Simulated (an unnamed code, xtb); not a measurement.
One start relaxed at several levels (xtb for GFN2-xTB, else the unnamed code in def2-TZVP; the unnamed code runs unrestricted): AlCl2, start shape: linear.

```xyz
3

Al     0.0000     0.0000     0.0000
Cl     0.7149     1.5153     1.5950
Cl    -0.7149    -1.5153    -1.5950
```
Charge 0, spin multiplicity 2.

The start has about D∞h symmetry, which a relaxation tends to keep; saddle points are then followed down their imaginary modes, and whether a run stops on one can hang on numerical noise. Bonds are judged by distance (1.2 times the sum of covalent radii, 1.32 for bridging hydrogen, 1.5 where pieces are held stiffly; atoms across a flat four-ring of two O, N, S or halogen bridges, and doubly bridged s-block atoms, are not joined).

The multiplicity alone is fixed; the levels may sit in different spatial states.

| level | first stationary point | lowering from it (kcal/mol) | final structure | point group | Al–Cl bonds (Å) | lowest mode (cm⁻¹) | rough cost (core-s, shared machine) |
|---|---|---|---|---|---|---|---|
| GFN2-xTB | saddle of order 2, 54i, 54i cm⁻¹ | 1.7 | same bonds, bent, 129° | C2v | 2.050 | 93 | - |
| PBE | saddle of order 2, 208i, 208i cm⁻¹ | 14.3 | same bonds, bent, 120° | C2v | 2.121 | 137 | 60 |
| B3LYP (VWN5) | (withheld) | (withheld) | same bonds, bent, 120° | C2v | (withheld) | (withheld) | 100 |

**Question.** Estimate the withheld B3LYP (VWN5) entries.

**Answer.** 
- B3LYP (VWN5), first stationary point: saddle of order 2, 217i, 217i cm⁻¹
- B3LYP (VWN5), lowering from it (kcal/mol): 15.6
- B3LYP (VWN5), Al–Cl bonds (Å): 2.116
- B3LYP (VWN5), lowest mode (cm⁻¹): 143

GFN2-xTB: This xTB method has no spin polarisation; the multiplicity only sets the occupations.
PBE, B3LYP (VWN5): At the end point <S²> = 0.75.
